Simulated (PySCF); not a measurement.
# Changing a parent structure: substituted PAH

All values: TDA PBE0/def2-SVP, gas phase, PySCF SCF with an in-house response code, fitting set def2-universal-JFIT up to Ne and JKFIT beyond, grid level 1 (kernel 0), vertical, one conformer each, geometries GFN2-xTB; core orbitals frozen in the response, virtual orbitals above 1.5 Eh left out. The lowest 6 singlets were sought, and the brightest is taken among them. The runs took 0.5 to 3 CPU minutes each on shared server CPUs.

Spin-orbit coupling is left out, which matters for the heavier atoms here. The basis has no diffuse functions, so the polarisability comes out too low.

Parent: C17H18Sn (substituted PAH), SMILES [CH3][Sn]([CH3])([CH3])[c]1cccc2ccc3ccccc3c12.

```yaml
HOMO-LUMO_gap: 4.98 eV
S1: 4.07 eV
HOMO: -6.17 eV
T1_TDA: 3.02 eV
polarisability: 220 bohr³
```

Task: One of these relatives shows the changes HOMO-LUMO gap +0.13 eV, S1 +0.03 eV, HOMO -0.29 eV, T1 (TDA) +0.06 eV, polarisability -56 bohr³ against the parent. Which?
A. CB(C)c1ccc2c(ccc3ccccc32)c1
B. C[Si](C)(C)c1ccc2ccc3ccc([Si](C)(C)C)cc3c2c1
C. Clc1ccc2c(ccc3ccccc32)c1
D. C=Cc1cc2ccccc2c2ccccc12

Result: C.

Task: Give the changes for all of them.

Result: 
| relative | change of HOMO-LUMO gap / eV | change of S1 / eV | change of HOMO / eV | change of T1 (TDA) / eV | change of polarisability / bohr³ |
| --- | --- | --- | --- | --- | --- |
| C[Si](C)(C)c1ccc2ccc3ccc([Si](C)(C)C)cc3c2c1 | -0.08 | +0.02 | +0.01 | -0.02 | +54 |
| Clc1ccc2c(ccc3ccccc32)c1 | +0.13 | +0.03 | -0.29 | +0.06 | -56 |
| CB(C)c1ccc2c(ccc3ccccc32)c1 | -0.36 | -0.26 | -0.11 | +0.01 | -25 |
| C=Cc1cc2ccccc2c2ccccc12 | -0.22 | -0.03 | +0.07 | -0.16 | -43 |

Hardware for the timed run behind this: one thread of Arm Neoverse V1. The host was shared with other jobs.
